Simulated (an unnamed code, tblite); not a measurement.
Removing and adding an electron: nido-7,8,9-C3B8H12 (C3H12B8). The state is a singlet with charge 0. Geometry: PBE-D4/def2-SVP. The unnamed code, gas phase; energy differences of separate SCF runs; the oxidised species was run as a doublet alone; the reduced species was run as a doublet alone.

Cartesian coordinates in Å:
```
C -0.0646 -1.3447 0.8469
C -0.9062 -0.1680 -1.2963
B 0.0198 1.3967 0.7591
B -1.4727 0.8239 -0.0415
B -0.8941 0.0151 1.4315
B 1.4136 0.7057 -0.1676
C -1.2459 -0.8940 -0.0017
B 0.8692 -0.0310 1.3651
B 0.7364 -0.2533 -1.5411
B 1.3369 -1.0928 -0.0121
B -0.0607 1.2692 -1.0028
H -0.2014 -2.2305 1.4809
H -1.6186 -0.2491 -2.1278
H 0.0744 2.4625 1.3228
H -2.5652 1.3260 -0.1021
H -1.5738 -0.0601 2.4225
H 2.4567 1.3093 -0.2457
H -2.1529 -1.5139 0.0142
H 1.5235 -0.1283 2.3734
H 1.2406 -0.2247 -2.6392
H 2.3352 -1.7551 0.1481
H -0.1179 2.1666 -1.8062
H 0.8677 -1.5296 -1.1805
```

The xTB rows come from tblite.

| level | −HOMO (eV) | vertical IE (eV) | −LUMO (eV) | vertical EA (eV) | HOMO–LUMO gap (eV) | IE − EA (eV) | remarks |
| --- | --- | --- | --- | --- | --- | --- | --- |
| GFN1-xTB | 11.15 | 13.67 | 5.68 | 3.11 | 5.47 | 10.57 | – |
| GFN2-xTB | 9.46 | 12.09 | 4.29 | 1.70 | 5.17 | 10.39 | – |
| BHLYP-D4/def2-TZVP | 9.01 | 9.88 | -0.23 | -0.96 | 9.24 | 10.85 | HOMO above zero (-1 doublet) |

**Question.** Estimate the rows for PBE-D4/def2-TZVP, PBE0-D4/def2-TZVP.

**Answer.** 
| level | −HOMO (eV) | vertical IE (eV) | −LUMO (eV) | vertical EA (eV) | HOMO–LUMO gap (eV) | IE − EA (eV) | remarks |
| --- | --- | --- | --- | --- | --- | --- | --- |
| PBE-D4/def2-TZVP | 7.14 | 9.71 | 1.61 | -0.56 | 5.53 | 10.27 | HOMO above zero (-1 doublet) |
| PBE0-D4/def2-TZVP | 8.17 | 9.89 | 0.75 | -0.72 | 7.42 | 10.62 | HOMO above zero (-1 doublet) |

   A HOMO above zero means that the electron is unbound at that level or that self-interaction error raises the level; the energy of removing that electron tells which. Raw xTB energy differences between charge states are shifted by several eV; the methods need an empirical correction for them. Sets without diffuse functions give affinities that are too small. A negative affinity means that the extra electron isn't bound; its size then hangs on the basis.

Wall time of the runs with 23 atoms in the input: PBE-D4/def2-TZVP single point in the unnamed code (3 runs), 5.5 to 11 s each on 4 threads; PBE0-D4/def2-TZVP single point in the unnamed code (3 runs), 14 to 31 s each on 4 threads; BHLYP-D4/def2-TZVP single point in the unnamed code (3 runs), 9 to 98 s each on 4 threads. They ran on Intel Xeon 6975P-C. Each time covers all that its run computed. The hosts were shared with other jobs. The unnamed code was a development build.
